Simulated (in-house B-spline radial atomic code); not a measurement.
Ionising Ac⁶⁺ with different functionals

Computed with a B-spline radial code for spherical atoms: scalar-relativistic (spin-free X2C) Hamiltonian, Fermi nucleus of rms radius 5.66974 fm, spin-polarised at highest spin, spherical fractional occupations for the functionals, the average over the highest-spin determinants for Hartree-Fock. The ionisation energy is the difference of two self-consistent energies, [Xe] 4f14 5d10 6s2 6p3 → [Xe] 4f14 5d10 6s2 6p2, without Breit or QED terms; ε is the level of the shell that loses the electron (its least bound occupied spin orbital). There is no spin-orbit coupling in this Hamiltonian.

Hybrids are left out here: with spherical fractional occupations of an open shell their exact exchange keeps a self-interaction that integer-occupation calculations don't have.

| method | rung | ΔSCF (eV) | -ε(6p) (eV) |
| --- | --- | --- | --- |
| Hartree-Fock | Hartree-Fock | 83.50 | 83.81 |
| LDA VWN5 | LDA | 84.09 | 77.95 |
| LDA PW92 | LDA | 84.08 | 77.94 |
| LDA exchange-only | LDA | 82.83 | 76.72 |
| PBE | GGA | 83.87 | 77.79 |
| PBEsol | GGA | 83.96 | 77.86 |
| BLYP | GGA | 83.62 | 77.47 |
| RPBE | GGA | 83.82 | 77.76 |
| PW91 | GGA | ? | ? |
| BP86 | GGA | 83.98 | 77.87 |
| AM05 | GGA | 83.95 | 77.84 |
| OLYP | GGA | 84.05 | 77.97 |
| TPSS | meta-GGA | 83.88 | 77.86 |
| SCAN | meta-GGA | ? | ? |
| r2SCAN | meta-GGA | 84.37 | 78.39 |
| revTPSS | meta-GGA | 83.97 | 77.96 |

Task: What does PW91 give?

Result: ΔSCF 83.96 eV, and -ε(6p) = 77.86 eV.

Task: What does SCAN give?

Result: ΔSCF 84.51 eV, and -ε(6p) = 78.53 eV.

Task: How do they compare with the NIST value?

Result: NIST lists 79 eV ± 2 (tabulated theory, ground level to ground level). Errors run from +3.83 to +5.51 eV. The correlated functionals all miss on the same side by more than they spread, so the cause is common to them (spin-orbit coupling, Breit-QED terms, multiplet and fine-structure energies, or a listed next ion that isn't the cheapest removal here) and closeness doesn't rank the functionals. Hartree-Fock also lacks correlation.

Timing: 16 timed runs behind this took 0.32 to 0.63 s of wall time each (median 0.37 s), on one thread (processor not recorded).
